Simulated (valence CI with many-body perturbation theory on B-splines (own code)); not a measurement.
Results of a calculation; reference values are marked as such.
**Pa⁶⁰⁺: input, log and results**

The program does CI of the valence electrons with many-body perturbation theory for a frozen closed Dirac-Fock core.

Command, and the settings that its task file holds:

```sh
python run_cv.py task.json out
```

```
atom Pa  Z=91  mass_number=231  rms_radius_fm=5.6995
core [Ar] 3d10
valence 4s3
avg = 1
basis = S
breit = 1
cap = 10000
capref = 1200
cscale = 1
de = 0.0
dress = 0
eps = 2e-08
extrap = 1
h = 0.27
hh = 1
l2 = 3
lcore = 6
maxit = 60
n2 = 5
natural = 1
nlev = 20
nno = [3, 3, 3, 2, 1]
nroot = 26
nsp = [3, 3, 2, 1, 0]
pt2 = 1
qed = 1
rpa = 1
s1 = 1
s2 = 1
s3 = 1
screen = 1
tol = 2e-05
whole = 1
```

**Question.** What became of the run, and why?

**Answer.** It gave no result: a shell was given more electrons than it holds. The program said: "a valence shell holds more than 4l+2 electrons".
